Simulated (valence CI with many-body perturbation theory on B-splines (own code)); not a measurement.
## Es LXXXVII: key properties

Level of theory: relativistic CI+MBPT: three valence electrons over a frozen Dirac-Fock core [Ne], a basis of 11 s, 11 p, 9 d, 7 f, 5 g, 2 h, 1 i functions for each j, with the one-electron correlation potential Σ1, the two-electron term Σ2, the three-electron term Σ3, Breit, model QED; selected CI, second order for the rest (own B-spline code, finite nucleus).

The last digits are not significant, and no measured levels were compared; by estimate large intervals hold to a few tenths of a per cent, small ones and those within an open d or f shell to about a per cent.

Levels are named by their leading jj configuration (3d3/2^4 stands for four electrons in 3d with j = 3/2), which in mixed levels can hold well under half, so a name can repeat and another be missing.

Rates and lifetimes use the calculated energies. Strong lines usually hold to 10 to 20 %, long lifetimes can be off by a factor of two.

Task: What is the ground level?

Result: (3s^2 3p1/2) J=1/2, composition 100 % 3s²3p ²P°, g = 0.627.

Task: Among levels below 4450.2 eV, which E1 lines absorb most strongly from the ground level?

Result: to (3s^2 3d3/2) J=3/2 at 0.6565 nm, f = 0.867; to (3s 3p1/2 3p3/2) J=1/2 at 0.6739 nm, f = 0.319; to (3s 3p1/2 3p3/2) J=3/2 at 0.6822 nm, f = 0.0819.

Task: Where does the other parity begin?

Result: At (3s 3p1/2^2) J=1/2, 276.4 eV.

Task: What are the static dipole polarisabilities of the lowest levels?

Result: (3s^2 3p1/2) J=1/2 0.000557 bohr³, of which the core gives 1.13e-05.

Task: How well does LS coupling describe the low levels?

Result: Among the lowest 20 levels the leading LS term, summed over configurations, holds 60 % on average. For single configurations the figures are 56 % in LS and 92 % in jj coupling. Terms mix most in the J = 5/2 level at 2740.7 eV, where the leading one holds 37 %.

Task: What is the ionisation energy?

Result: 14027 eV; NIST lists 14030 ± 240 eV (theoretical).

The run behind this took 95 s on one thread of AMD EPYC 7B13 (Zen 3). The host was shared with other jobs.
